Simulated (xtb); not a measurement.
H$_{9}$Si$_{4}$, charge +1, singlet, geometry from GFN2-xTB (a state made from the parent by changing its charge). Base run: GFN0-xTB (xtb).

The xtb input:
```
$ xtb mol.xyz --gfn 0 --chrg 1 --json

# file mol.xyz
13

Si     3.03702902     1.31239120    -0.19925029
Si     0.84509366     0.39877702    -0.35013672
Si    -0.93482766    -0.58266511     0.87048145
Si    -2.92199463    -1.12710971    -0.29503311
H      3.67388131     1.35043424    -1.52102449
H      3.78758058     0.44738531     0.71649566
H      2.87759956     2.66315328     0.34979423
H      0.45498205     0.49349356    -1.76963869
H     -0.21494122    -1.71375730     1.48899980
H     -1.06921488     0.40776614     1.95713409
H     -3.85488053    -1.75467182     0.63511184
H     -3.45839870     0.12027811    -0.83976795
H     -2.55081353    -2.03358904    -1.38196322
```

Each row names what was changed in the base input (with any setting that the change needs).

```tsv
change	ΔE vs base (kJ/mol)	HOMO-LUMO gap (eV)
base	0.00	1.23
file = coord	0.00	1.23
acc = 0.1	0.00	1.23
```
